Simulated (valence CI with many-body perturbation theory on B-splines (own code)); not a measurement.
Results of a calculation; reference values are marked as such.
# Level structure of Ds⁹⁶⁺

Level of theory: valence CI with perturbative core correlation (CI+MBPT): four valence electrons over a frozen Dirac-Fock core [Ne], a basis of 11 s, 11 p, 10 d, 8 f, 5 g, 2 h functions for each j, with the one-electron correlation potential Σ1 (screened to all orders), the two-electron term Σ2, the three-electron term Σ3, Breit, model QED; selected single and double excitations, second order for the rest, scaled by the run's own slope (own B-spline code, finite nucleus).

No measured spectrum was set against this ion. As an estimate, large intervals hold to a few tenths of a per cent, small ones and those within an open d or f shell to about a per cent. Among the levels kept, up to 720 cm⁻¹ of a level comes from second order outside the variational space, and about a tenth of that is noise between levels of different J, which matters for small intervals.

Levels 46 to 90 of 179, with energies above the lowest level, (3s^2 3p1/2^2) J=0. "Leading %" is the weight of the configuration and term that name the level; weights of strongly mixed levels are sums over their largest components and can fall short. In the jj column 3d3/2^4 stands for four electrons in 3d with j = 3/2.

```tsv
No.	Configuration	Term	J	E (× 10³ cm⁻¹)	Leading %	Second component	g	Leading jj
46	3s²3p3d	³D°	3	50968	68	29 % 3s²3p3d ¹F°	1.201	3s^2 3p3/2 3d5/2 (99 %)
47	3s²3p3d	¹P°	1	51129	61	28 % 3s²3p3d ³P°	1.062	3s^2 3p3/2 3d5/2 (99 %)
48	3s3p3d²	⁵G°	2	51675	33	24 % 3s3p3d² ³F°	0.695	3s 3p1/2 3d3/2^2 (74 %)
49	3p³3d	³P°	0	51967	32	15 % 3p³3d ⁵D°		3p1/2^2 3p3/2 3d3/2 (65 %)
50	3s3p3d²	³G°	3	51985	14	14 % 3s3p3d² ⁵G°	0.968	3s 3p1/2 3d3/2^2 (71 %)
51	3s3p3d²	⁵G°	2	52015	18	14 % 3p³3d ³D°	0.850	3p1/2^2 3p3/2 3d3/2 (55 %)
52	3p³3d	³D°	1	52082	28	22 % 3p³3d ³P°	0.997	3p1/2^2 3p3/2 3d3/2 (81 %)
53	3p³3d	³F°	3	52243	19	16 % 3p³3d ³G°	1.017	3p1/2^2 3p3/2 3d3/2 (71 %)
54	3s3p3d²	³D°	1	52598	32	20 % 3s3p3d² ⁵F°	0.811	3s 3p1/2 3d3/2^2 (98 %)
55	3s3p3d²	³P°	0	52626	35	28 % 3s3p3d² ⁵D°		3s 3p1/2 3d3/2^2 (65 %)
56	3s3p3d²	³P°	1	52714	14	10 % 3s3p3d² ⁵F°	1.038	3s 3p1/2 3d3/2^2 (83 %)
57	3s3p²3d	⁵D	4	52742	45	35 % 3s3p²3d ⁵F	1.356	3s 3p1/2 3p3/2 3d5/2 (99 %)
58	3s3p3d²	³D°	2	52769	15	12 % 3s3p3d² ⁵F°	1.093	3s 3p1/2 3d3/2^2 (82 %)
59	3s3p²3d	³P	2	53023	34	17 % 3s3p²3d ⁵P	1.337	3s 3p1/2 3p3/2 3d5/2 (96 %)
60	3s3p²3d	³G	5	53037	65	35 % 3s3p²3d ⁵F	1.235	3s 3p1/2 3p3/2 3d5/2 (100 %)
61	3s3p²3d	³F	3	53143	36	36 % 3s3p²3d ⁵P	1.311	3s 3p1/2 3p3/2 3d5/2 (99 %)
62	3s3p²3d	³D	3	53279	58	15 % 3s3p²3d ³F	1.242	3s 3p1/2 3p3/2 3d5/2 (95 %)
63	3s3p²3d	³P	1	53333	31	28 % 3s3p²3d ³D	1.160	3s 3p1/2 3p3/2 3d5/2 (100 %)
64	3s3p²3d	³F	4	53347	42	31 % 3s3p²3d ¹G	1.151	3s 3p1/2 3p3/2 3d5/2 (96 %)
65	3s3p²3d	¹D	2	53400	34	16 % 3s3p²3d ³P	1.085	3s 3p1/2 3p3/2 3d5/2 (98 %)
66	3s3p²3d	³D	3	53463	30	18 % 3s²3d² ³F	1.152	3s 3p1/2 3p3/2 3d5/2 (82 %)
67	3s3p²3d	³F	4	53484	49	20 % 3s3p²3d ³G	1.140	3s 3p1/2 3p3/2 3d5/2 (83 %)
68	3s3p²3d	³P	1	53524	20	18 % 3s²3d² ³P	1.094	3s 3p1/2 3p3/2 3d5/2 (82 %)
69	3s²3d²	³P	2	53679	15	13 % 3s3p²3d ¹D	1.161	3s 3p1/2 3p3/2 3d5/2 (70 %)
70	3s3p²3d	³F	3	53703	21	20 % 3s3p²3d ¹F	1.116	3s 3p1/2 3p3/2 3d5/2 (82 %)
71	3s3p²3d	³D	1	53711	27	25 % 3s3p²3d ¹P	1.133	3s 3p1/2 3p3/2 3d5/2 (92 %)
72	3s3p²3d	³P	0	53739	54	41 % 3s3p²3d ¹S		3s 3p1/2 3p3/2 3d5/2 (98 %)
73	3s3p²3d	³D	2	53857	32	27 % 3s3p²3d ³P	1.149	3s 3p1/2 3p3/2 3d5/2 (99 %)
74	3s²3d²	³F	3	54169	58	13 % 3s3p²3d ³F	1.053	3s^2 3d3/2 3d5/2 (58 %)
75	3s²3d²	¹G	4	54251	61	18 % 3s²3d² ³F	1.039	3s^2 3d3/2 3d5/2 (78 %)
76	3s²3d²	³P	2	54280	33	17 % 3s²3d² ¹D	1.142	3s^2 3d3/2 3d5/2 (66 %)
77	3s²3d²	³P	1	54340	74	10 % 3s3p²3d ³P	1.450	3s^2 3d3/2 3d5/2 (74 %)
78	3p²3d²	³F	2	54945	41	20 % 3p²3d² ⁵G	0.757	3p1/2^2 3d3/2^2 (99 %)
79	3p²3d²	³P	0	55309	59	24 % 3p²3d² ⁵D		3p1/2^2 3d3/2^2 (99 %)
80	3s3p3d²	⁵G°	3	55929	31	20 % 3s3p3d² ⁵F°	1.082	3s 3p1/2 3d3/2 3d5/2 (95 %)
81	3s3p3d²	³D°	2	55986	23	20 % 3s3p3d² ⁵D°	1.206	3s 3p1/2 3d3/2 3d5/2 (89 %)
82	3p³3d	³F°	4	55998	22	12 % 3s3p3d² ³G°	1.135	3s 3p1/2 3d3/2 3d5/2 (56 %)
83	3s3p3d²	⁵D°	1	56065	36	34 % 3s3p3d² ⁵P°	1.746	3s 3p1/2 3d3/2 3d5/2 (98 %)
84	3s3p3d²	⁵G°	4	56113	26	18 % 3s3p3d² ³G°	1.142	3s 3p1/2 3d3/2 3d5/2 (67 %)
85	3p³3d	³D°	2	56236	20	16 % 3p³3d ³P°	1.164	3p1/2^2 3p3/2 3d5/2 (71 %)
86	3s3p3d²	³G°	5	56329	32	31 % 3s3p3d² ³H°	1.080	3s 3p1/2 3d3/2 3d5/2 (100 %)
87	3s3p3d²	³G°	3	56335	42	16 % 3s3p3d² ³F°	0.985	3s 3p1/2 3d3/2 3d5/2 (100 %)
88	3p³3d	³D°	3	56367	20	9 % 3p³3d ¹F°	1.195	3p1/2^2 3p3/2 3d5/2 (58 %)
89	3s3p3d²	³H°	4	56388	45	22 % 3s3p3d² ¹G°	0.924	3s 3p1/2 3d3/2 3d5/2 (94 %)
90	3s3p3d²	³D°	2	56435	25	11 % 3s3p3d² ¹D°	1.017	3s 3p1/2 3d3/2 3d5/2 (98 %)
```

Timing: the calculation behind this needed 84 s (wall time) on one thread of Intel Xeon 6975P-C (Granite Rapids). The host was shared with other jobs, which can slow a run.
